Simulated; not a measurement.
Consider the ligand exchange at a Ga–O bond: `COB[O][GaH2]` + NH₃ → `[NH2][GaH2]` + `COBO`.

Isolated molecules relaxed with PBE0-D4/def2-TZVP; ΔE leaves out vibrations. CCSD(T)/CBS adds triple-zeta CCSD(T) − MP2 to the extrapolated MP2 energy (def2 sets, frozen cores). This one scheme is used for every species. DFT in def2-TZVPP. B3LYP here is the variant with VWN-RPA as its local correlation; programs differ in this. For Ga outer-core shells are correlated without core-valence functions, which leaves a few kJ/mol of doubt a bond. Scalar relativity is left out up to krypton. One conformer a species, not always the lowest. Close contacts that the SMILES don't draw, and that count in the energies: Ga···O 2.19 Å in `COB[O][GaH2]`.

(1) Is it downhill or uphill in electronic energy at CCSD(T)/CBS, and by how much? (Best estimate.)

(2) What do these levels give: LDA (SPW92), PBE-D4, revPBE-D4, B3LYP-D4, r2SCANh-D4, ωB97X-V, ωB97M-V, r2SCANh, CCSD(T)/def2-SVP, HF/def2-TZVPP, HF/CBS(def2), CCSD/CBS(def2)? (Best estimate.)

(3) What do rigid-rotor, harmonic-oscillator terms from PBE0-D4/def2-TZVP frequencies (298.15 K, 1 bar) make of the CCSD(T)/CBS value? (Estimate.)

Largest T1 diagnostic among the species: 0.014.

Results:

(1) The program gave: Uphill: ΔE = +31.8 kJ/mol.

(2) Computed: LDA (SPW92) 23.1, PBE-D4 25.9, revPBE-D4 28.3, B3LYP-D4 28.6, r2SCANh-D4 32.9, ωB97X-V 31.7, ωB97M-V 31.5, r2SCANh 31.5, CCSD(T)/def2-SVP 34.6, HF/def2-TZVPP 28.4, HF/CBS(def2) 27.8, CCSD/CBS(def2) 29.6 kJ/mol.

(3) The calculation gave: ΔZPE = +2.0 kJ/mol, ΔH = +31.6 kJ/mol, ΔS = 13 J/(mol·K), ΔG = +27.8 kJ/mol.

The D4 term adds +7.8 kJ/mol with B3LYP and +4.4 kJ/mol with PBE0; it sums over pairs of atoms, weighted by their polarisabilities, and B3LYP, whose exchange is more repulsive, gets the larger term. From BLYP to BHLYP (50 % exact exchange), in def2-TZVPP and without D4, ΔE moves by +8.6 kJ/mol.

Wall-clock times of runs on species here (4 to 11 atoms): revPBE-D4/def2-TZVPP single point (4 runs), 0.35 to 2.8 s each; CCSD(T)/def2-SVP single point (4 runs), 0.5 to 12 s each; B3LYP-D4/def2-TZVPP single point (4 runs), 0.6 to 6.5 s each; B97M-V/def2-TZVPP single point (4 runs), 1 to 13 s each; PBE0-D4/def2-TZVP relaxation (4 runs), 2.3 s to 2.8 min each; PBE0-D4/def2-TZVP vibrational analysis (4 runs), 7.5 s to 3.4 min each. They ran on 2 to 4 threads of various AMD EPYC and Arm Neoverse processors (where recorded). Some hosts were shared with other jobs. The program was a development build.
